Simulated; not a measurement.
Two members of one family (Series M2X6 triple bond), computed with an electronic-structure code in the gas phase; def2 core potentials for Mo, W, no spin–orbit coupling. A negative affinity means that the extra electron isn't bound at that geometry and level; within about 0.2 eV of zero the sign isn't settled. Sets without diffuse functions give affinities that are too small. A dash marks a value that wasn't run or was left out as unsound. The structures are stationary points that may keep the symmetry of their start. Remarks come from the PBE and PBE0 runs and from stability tests at other levels; not every state was tested. A HOMO above zero means that the electron is unbound at that level and held by the basis, or that self-interaction error raises the level; the energy of removing that electron tells which. HOMO above LUMO (over both spins in singlets and doublets, within one spin in higher multiplets; at PBE or PBE0), or a gap under 0.15 eV within one spin, warns that the state may not be the lowest or that an electron is smeared out.

First: W2(Me)6 (singlet, charge 0, r2SCAN-D4/def2-SVP geometry).

```
atom   x (Å)   y (Å)   z (Å)
  W1   0.189  -0.923  -0.666
  C2   0.516  -2.471   0.728
  C3  -1.593  -1.097  -1.779
  C4   1.886  -0.373  -1.791
  W5  -0.190   0.922   0.665
  C6  -2.192   1.431   0.237
  C7   1.241   2.316  -0.013
  C8   0.141   0.194   2.617
  H9   0.875  -3.380   0.204
 H10  -0.483  -2.697   1.154
 H11   1.184  -2.259   1.582
 H12  -1.556  -0.270  -2.520
 H13  -2.548  -0.992  -1.237
 H14  -1.596  -2.054  -2.338
 H15   1.904   0.639  -2.230
 H16   2.065  -1.119  -2.591
 H17   2.738  -0.428  -1.079
 H18  -2.437   2.410   0.696
 H19  -2.804   0.654   0.743
 H20  -2.503   1.440  -0.821
 H21   2.270   1.955  -0.176
 H22   1.268   3.191   0.668
 H23   0.865   2.664  -0.999
 H24  -0.303  -0.781   2.883
 H25   1.242   0.078   2.701
 H26  -0.178   0.952   3.361
```

```
              level  HOMO (eV)  LUMO (eV)  gap (eV)  vertical IE (eV)  vertical EA (eV)  vertical triplet (eV)
    PBE-D4/def2-SVP      -4.68      -1.70      2.98                 –                 –                      –
   PBE-D4/def2-TZVP      -4.74      -1.86      2.88              7.20             -0.18                   2.49
r2SCAN-D4/def2-TZVP      -4.86      -1.68      3.18                 –                 –                   2.35
   PBE0-D4/def2-SVP      -5.71      -0.94      4.77                 –                 –                      –
  PBE0-D4/def2-TZVP      -5.72      -1.03      4.69              7.20             -0.18                   2.31
```

Remarks: restricted SCF unstable in HF, gap within one spin near zero at PBE or PBE0 (+1 doublet), HOMO above zero (-1 doublet), gap within one spin near zero at PBE or PBE0 (-1 doublet).

Second: Mo2(Me)6 (singlet, charge 0, r2SCAN-D4/def2-SVP geometry).

```xyz
26

Mo   -1.0576    0.1112   -0.3009
C    -1.2735   -1.2067   -1.9200
C    -2.1368   -0.4488    1.4106
C    -1.2380    2.1412   -0.8036
Mo    1.0588   -0.1109    0.2996
C     0.9609   -0.8311    2.2692
C     1.8456    1.8266    0.1269
C     1.8422   -1.4818   -1.0839
H    -1.1940   -2.2381   -1.5242
H    -0.5182   -1.1026   -2.7179
H    -2.2841   -1.0721   -2.3520
H    -1.8531   -1.4248    1.8424
H    -3.2154   -0.4601    1.1594
H    -1.9642    0.3178    2.1899
H    -0.8828    2.8431   -0.0298
H    -2.3013    2.3540   -1.0299
H    -0.6390    2.3276   -1.7158
H     0.3218   -0.2423    2.9497
H     1.9883   -0.8765    2.6788
H     0.5483   -1.8583    2.2383
H     2.9345    1.7834    0.3237
H     1.3723    2.4624    0.8993
H     1.6708    2.3123   -0.8498
H     1.8736   -0.9808   -2.0710
H     1.2622   -2.4129   -1.2062
H     2.8786   -1.7318   -0.7827
```

Estimate the same table for the second.


```
              level  HOMO (eV)  LUMO (eV)  gap (eV)  vertical IE (eV)  vertical EA (eV)  vertical triplet (eV)
    PBE-D4/def2-SVP      -5.08      -2.05      3.03                 –                 –                      –
   PBE-D4/def2-TZVP      -5.18      -2.16      3.01              7.64              0.08                   2.50
r2SCAN-D4/def2-TZVP      -5.30      -2.02      3.28                 –                 –                   2.34
   PBE0-D4/def2-SVP      -6.18      -1.29      4.89                 –                 –                      –
  PBE0-D4/def2-TZVP      -6.23      -1.36      4.88              7.67              0.19                   2.21
```

Remarks: restricted SCF unstable in HF, gap within one spin near zero at PBE or PBE0 (+1 doublet), HOMO above zero (-1 doublet), gap within one spin near zero at PBE or PBE0 (-1 doublet).

Wall time of the runs with 26 atoms in the input: PBE-D4/def2-SVP single point (2 runs), 5.5 to 6 s each; PBE0-D4/def2-SVP single point (2 runs), 8 to 9 s each; PBE-D4/def2-TZVP single point (8 runs), 8 s to 1.8 min each; r2SCAN-D4/def2-TZVP single point (4 runs), 15 to 88 s each; r2SCAN-D4/def2-SVP relaxation (2 runs), 91 s to 2.2 min each; PBE0-D4/def2-TZVP single point (8 runs), 20 s to 3.5 min each. They ran on 4 threads of Arm Neoverse V1 or Arm Neoverse V2. Launch command: `dft run in.yaml --threads 4 --pin off --events-out ev --progress --plain --max-ram 6963MiB`. Each time covers all that its run computed. The hosts were shared, and the program was a development build.
